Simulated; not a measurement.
All-electron atom: Db12+ in [Rn] 5f7.

Calculated with a radial shooting solver on a logarithmic mesh with Libxc functionals: scalar-relativistic Kohn-Sham, BLYP, spin-polarised, spherical densities, finite nucleus; open shells are filled with parallel spins first (spin-orbit coupling, left out, can overturn this in heavy ions); Fermi nuclear charge, rms radius 5.96 fm (estimated from 0.836 A^(1/3) + 0.57 fm).

Energy parts (eV):
part                       energy
total                 -1072285.67
kinetic                1350060.59
electron-nucleus      -2774024.43
Hartree                 367872.49
exchange-correlation    -16194.32

Orbitals (lengths in bohr, moments of r in powers of bohr; r(90%) holds 90 % of the orbital's charge):
orbital  occ.  eigenvalue (eV)  r(90%)
1s up       1        -161876.0  0.0208
1s down     1        -161876.0  0.0208
2s up       1        -32140.49  0.0730
2s down     1        -32140.42  0.0730
2p up       3        -25244.17  0.0743
2p down     3        -25244.09  0.0743
3s up       1        -8627.405   0.177
3s down     1        -8625.674   0.177
3p up       3        -6767.136   0.192
3p down     3        -6765.250   0.192
3d up       5        -5476.365   0.181
3d down     5        -5474.849   0.181
4s up       1        -2538.178   0.367
4s down     1        -2537.086   0.367
4p up       3        -1933.569   0.408
4p down     3        -1932.668   0.408
4d up       5        -1441.626   0.431
4d down     5        -1440.594   0.430
4f up       7        -961.5895   0.427
4f down     7        -959.9401   0.427
5s up       1        -786.0817   0.720
5s down     1        -781.1641   0.719
5p up       3        -586.6649   0.823
5p down     3        -580.6632   0.822
5d up       5        -409.8535   0.939
5d down     5        -403.4284   0.940
5f up       7        -242.2694    1.15
5f down     0        -236.1067    1.16
6s up       1        -286.4441    1.40
6s down     1        -282.1256    1.41
6p up       3        -224.4696    1.63
6p down     3        -221.4807    1.65
6d up       0        -167.0562    1.96
6d down     0        -165.2009    1.98
7s up       0        -144.4009    2.51
7s down     0        -143.3199    2.52

The highest occupied level is 6p down at -221.48 eV. The configuration is held as typed, so some empty levels lie below it. The electron density at the nucleus is 2.138e+07 e/bohr^3 (large components only). Summed over all electrons, <r^2> = 27.27 bohr^2, which gives a Langevin (diamagnetic) susceptibility term of -21.6 x 10^-6 cm^3/mol. For comparison, the ionisation energy in NIST's Atomic Spectra Database is 254 eV (theoretical). In exact Kohn-Sham theory the highest level is minus the ionisation energy, but local and semilocal functionals leave it too shallow, through self-interaction and a potential that decays too fast; potentials with the right tail come closer.

Run time: the run behind this took 0.18 s of wall time on one thread (processor not recorded).
